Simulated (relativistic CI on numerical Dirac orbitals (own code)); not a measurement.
Cm32+: sensitivity of the levels to the model

Base calculation: Dirac-Coulomb-Breit CI, KLI orbitals optimised for each configuration, model QED (radiative potential, 1s self-energy scaled to tabulated hydrogen-like ionisation energies), unscaled Slater integrals.

CI space (outside the closed core [Kr] 4d10): 4f¹⁴5s²5p², 4f¹⁴5s5p³, 4f¹⁴5s²5p5d, 4f¹⁴5p⁴, 4f¹⁴5s²5d², 4f¹⁴5s5p²5d, 4f¹⁴5s²5p5f, 4f¹⁴5p²5d², 4f¹⁴5s²5p5g, 4f¹⁴5s5p²5f, 4f¹²5s²5p⁴, 4f¹⁴5s²5f², 4f¹³5s²5p³, 4f¹⁴5p³5d, 4f¹³5s5p⁴, 4f¹⁴5s5p5d², 4f¹⁴5s5p²5g, 4f¹⁴5s²5p6s, 4f¹⁴5s²5d5f, 4f¹⁴5s²5d6s, 4f¹⁴5s²5g², 4f¹⁴5p²5f², 4f¹⁴5s²5p6p, 4f¹⁴5p³5f, 4f¹⁴5s²5d5g, 4f¹³5s5p³5d, 4f¹⁴5s5p5d5f, 4f¹³5s²5p²5d, 4f¹³5s²5p5d², 4f¹⁴5p³6s, 4f¹⁴5s5p5d6s, 4f¹⁴5s5p²6s, 4f¹⁴5s²5p6d, 4f¹⁴5s²5f6s, 4f¹⁴5p²5g², 4f¹⁴5s²6s². Levels of other configurations are missing.

Variants: (1) Breit term removed. Shifts of the energy above 4f¹⁴5s²5p² ³P0, in eV, for the lowest level and the first level of each name with at least 55 % of one term (blank where a level changes its place among those of its configuration and J or its character, or is not in the variant):

| Level | Base | Δ(1) |
| --- | --- | --- |
| 4f¹⁴5s²5p² ³P0 | 0.000 | 0.000 |
| 4f¹⁴5s²5p² ³P1 | 89.785 | +0.939 |
| 4f¹⁴5s²5p² ¹D2 | 92.689 | +0.955 |
| 4f¹⁴5s²5p² ³P2 | 184.759 | +1.883 |
| 4f¹⁴5s²5p² ¹S0 | 191.110 | +1.878 |
| 4f¹⁴5s²5p5d ³F°2 | 207.275 | +1.230 |
| 4f¹⁴5s5p³ ³D°3 | 258.472 | +1.196 |
| 4f¹⁴5s5p³ ³P°0 | 261.949 | +1.143 |
| 4f¹⁴5s5p³ ¹D°2 | 268.691 | +1.195 |
| 4f¹⁴5s²5p5d ³P°1 | 308.861 | +2.177 |
| 4f¹⁴5s²5p5d ³P°0 | 308.927 | +2.158 |
| 4f¹⁴5s²5p5d ³F°4 | 317.678 | +2.478 |
| 4f¹⁴5s²5p5d ³D°3 | 330.750 | +2.460 |
| 4f¹⁴5s²5p5d ¹P°1 | 332.149 | +2.442 |
| 4f¹⁴5p⁴ ³P2 | 343.543 | +0.508 |
| 4f¹⁴5p⁴ ¹S0 | 348.431 | +0.495 |
| 4f¹³5s²5p³ ³D1 | 353.781 | -0.587 |
| 4f¹⁴5s5p²5d ⁵D0 | 365.994 | +1.395 |
| 4f¹⁴5s5p²5d ³G5 | 389.087 | +1.760 |

At this charge energies of transitions that change n are usually good to better than 1 %, and those within a shell (Δn = 0) to a few per cent.

Ionisation energy from the two ground configurations alone: base 1138.06 eV; Breit term removed 1140.06 eV. The NIST ASD value (theoretical) is 1140 eV.

LS names give the leading component of a level, which can be under half, so a name can repeat, a term be missing and a line seem to break the LS rules.

Timing: of two timed runs behind this, the shorter took 5.5 s of wall time and the longer 7 s, on one thread (processor not recorded).
